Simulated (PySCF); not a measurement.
## Mayer bond orders and bond lengths

PdCp(SMe)(PH3), C6H11PPdS (singlet state).
Structure used (PBE0-D3(BJ)/def2-SVP), in Å, numbered top down from 1:
```xyz
20
C6H11PPdS angstrom
Pd    -0.1930   -0.4061   -0.0594
C      1.1794   -0.3432    1.7434
C      0.4043   -1.5348    1.9291
C     -0.9381   -1.1368    2.0307
C     -0.9864    0.3127    2.0157
C      0.3268    0.7983    1.9048
H      2.2600   -0.3121    1.6060
H      0.7835   -2.5548    1.9173
H     -1.7981   -1.7940    2.1557
H     -1.8893    0.9121    2.1285
H      0.6367    1.8414    1.8797
S      1.3078   -0.4175   -1.8306
C      1.5784    1.3539   -2.1147
H      0.6476    1.8768   -2.3859
H      2.2832    1.4485   -2.9557
H      2.0162    1.8459   -1.2343
P     -1.6151   -0.4604   -1.7591
H     -3.0240   -0.4281   -1.5296
H     -1.5730   -1.5745   -2.6310
H     -1.5445    0.5868   -2.7113
```

Bond orders from the PBE0/pcSseg-1 (def2-TZVP on Pd) density (PySCF). Isolated species at its PBE0-D3(BJ)/def2-SVP geometry, gas phase. Atoms past krypton carry effective core potentials; spin–orbit coupling is left out.

Give the Mayer order of every bond between heavy atoms, beside its length.

| bond | length (Å) | Mayer order |
| --- | --- | --- |
| Pd1–C2 | 2.267 | 0.347 |
| Pd1–C3 | 2.363 | 0.204 |
| Pd1–C4 | 2.336 | 0.279 |
| Pd1–C5 | 2.335 | 0.282 |
| Pd1–C6 | 2.362 | 0.212 |
| Pd1–S12 | 2.322 | 0.803 |
| Pd1–P17 | 2.217 | 0.814 |
| C2–C3 | 1.434 | 1.173 |
| C2–C6 | 1.434 | 1.168 |
| C3–C4 | 1.404 | 1.333 |
| C4–C5 | 1.450 | 1.106 |
| C5–C6 | 1.405 | 1.329 |
| S12–C13 | 1.814 | 0.984 |

Bonds between the same two heavy elements. C–Pd: lowest Pd1–C3 (0.204, 2.363 Å), highest Pd1–C2 (0.347, 2.267 Å). C–C: lowest C4–C5 (1.106, 1.450 Å), highest C3–C4 (1.333, 1.404 Å).

And the bonds to hydrogen?

C–H: 0.94 to 0.99 (8 bonds); H–P: 0.90 to 0.92 (3 bonds).

Sum the orders of all bonds at each heavy atom with more than one neighbour.

Pd1 2.941, C2 3.679, C3 3.702, C4 3.712, C5 3.712, C6 3.702, S12 1.787, C13 3.829, P17 3.565. Orders between atoms that aren't bonded are not in these sums.

The Mayer order sums products of elements of PS (density times overlap matrix) between the two atoms' basis functions, so it depends on the basis set.

Time and hardware: the PBE0/pcSseg-1 Pd:def2-TZVP NMR shielding run behind this (20 atoms in its input) took 3.4 min of wall time on one thread of Intel Xeon at 2.5 GHz, with a peak memory of 1.5 GiB. The host was shared with other jobs, which can slow a run.
